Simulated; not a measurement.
Species: Ra68+. Configuration: [Ar] 3d2. All-electron calculation, Dirac Kohn-Sham, relativistic LDA (MacDonald-Vosko exchange, VWN5 correlation), spin-unpolarised, spherical densities, finite nucleus; open shells fill j = l - 1/2 first; Fermi nuclear charge, rms radius 5.7211 fm. Program: a radial shooting solver on a logarithmic mesh with Libxc functionals.

Unscreened Slater integrals over Kohn-Sham orbitals (eV). Large and small components are both included. Empty in this configuration: 3d5/2.

| integral | value |
|---|---|
| F0(3d3/2,3d3/2) | 186.49 |
| F2(3d3/2,3d3/2) | 95.685 |
| F0(3d3/2,3p3/2) | 168.55 |
| F2(3d3/2,3p3/2) | 78.538 |
| G1(3d3/2,3p3/2) | 78.411 |
| G3(3d3/2,3p3/2) | 53.296 |
| F0(3d3/2,3p1/2) | 178.59 |
| G1(3d3/2,3p1/2) | 95.496 |
| F0(3d3/2,3s1/2) | 171.69 |
| G2(3d3/2,3s1/2) | 66.610 |
| F0(3d3/2,3d5/2) | 183.37 |
| F2(3d3/2,3d5/2) | 94.600 |
| G2(3d3/2,3d5/2) | 91.815 |
| G4(3d3/2,3d5/2) | 59.472 |
| F0(3p3/2,3p3/2) | 158.31 |
| F2(3p3/2,3p3/2) | 78.278 |
| F0(3p3/2,3p1/2) | 165.94 |
| G2(3p3/2,3p1/2) | 77.600 |
| F0(3p3/2,3s1/2) | 160.55 |
| G1(3p3/2,3s1/2) | 103.23 |
| F0(3p3/2,3d5/2) | 166.29 |
| F2(3p3/2,3d5/2) | 79.003 |
| G1(3p3/2,3d5/2) | 80.762 |
| G3(3p3/2,3d5/2) | 54.940 |
| F0(3p1/2,3p1/2) | 175.40 |
| F0(3p1/2,3s1/2) | 168.62 |
| G1(3p1/2,3s1/2) | 103.04 |
| F0(3p1/2,3d5/2) | 175.85 |
| G3(3p1/2,3d5/2) | 62.388 |
| F0(3s1/2,3s1/2) | 163.30 |
| F0(3s1/2,3d5/2) | 169.35 |
| G2(3s1/2,3d5/2) | 67.988 |
| F0(3d5/2,3d5/2) | 180.46 |
| F2(3d5/2,3d5/2) | 93.772 |
| F4(3d5/2,3d5/2) | 60.783 |

Time and hardware: the calculation behind this took 0.1 s on one thread (processor not recorded).
